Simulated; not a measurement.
`[SiH3]O[SiH2][GeH3]` + H₂O → `O[SiH2][GeH3]` + silanol at 700 K and 1 bar (formal hydrolysis of the Si–O bond).

Isolated molecules relaxed with PBE0-D4/def2-TZVP; ΔE leaves out vibrations. CBS: MP2 limit from def2 TZ/QZ plus the TZ coupled-cluster correction, frozen cores. This one scheme is used for every species. For Ge outer-core shells are correlated without core-valence functions, which leaves a few kJ/mol of doubt a bond. Scalar relativity is left out up to krypton. One conformer a species, not always the lowest.

```
              species  CCSD(T)/CBS energy (Eh)  H − E (kJ/mol)  S (J/(mol·K))
`[SiH3]O[SiH2][GeH3]`              -2734.32644           279.3          556.8
                  H₂O                -76.37941            80.5          218.4
      `O[SiH2][GeH3]`              -2444.00682           213.5          441.5
            `O[SiH3]`               -366.69042           144.6          321.7
```

H − E and S are ideal-gas, rigid-rotor, harmonic terms from PBE0-D4/def2-TZVP, for one conformer and one mirror image of each species. 1 Eh = 2625.50 kJ/mol, R = 8.31446 J/(mol·K).

Question: By hand: ΔE, ΔH, ΔS and ΔG.

Answer: ΔE = (-2444.00682) + (-366.69042) − (-2734.32644) − (-76.37941) = 0.00861 Eh = 22.6 kJ/mol. Δ(H − E) = 213.5 + 144.6 − 279.3 − 80.5 = -1.7, so ΔH = 20.9 kJ/mol. ΔS = 441.5 + 321.7 − 556.8 − 218.4 = -12.0 J/(mol·K). ΔG = 20.9 − 700 × (-12.0)/1000 = 29.3 kJ/mol.

Question: By hand: the equilibrium constant, and the temperature at which ΔG would vanish if ΔH and ΔS stayed fixed.

Answer: log₁₀ K = −ΔG/(RT ln 10) = -2.2. ΔH and −TΔS have one sign here, so there is no such temperature.

TΔS isn't small against ΔH here. A doubt of 5 kJ/mol in ΔE shifts log₁₀ K by 0.4 here. Other conformers and mirror images would add mixing entropy, several J/(mol·K) or more a flexible species. Modes under 60 cm⁻¹, often nearly free rotors, make the harmonic entropy too high. These are equilibria of isolated gas molecules and say nothing of rates. Largest T1 diagnostic: 0.012 (customary marks: 0.02 for closed shells, 0.045 for open ones).

ΔS is within the doubt of such terms, so its sign, and with it that verdict, could turn.

Wall times of runs on species here (3 to 12 atoms): PBE0-D4/def2-TZVP relaxation (4 runs), 0.8 to 37 s each; PBE0-D4/def2-TZVP vibrational analysis (4 runs), 0.8 s to 3.6 min each. They ran on 2 to 4 threads of Intel Xeon Platinum 8259CL (where recorded). Some hosts were shared with other jobs. The program was a development build.
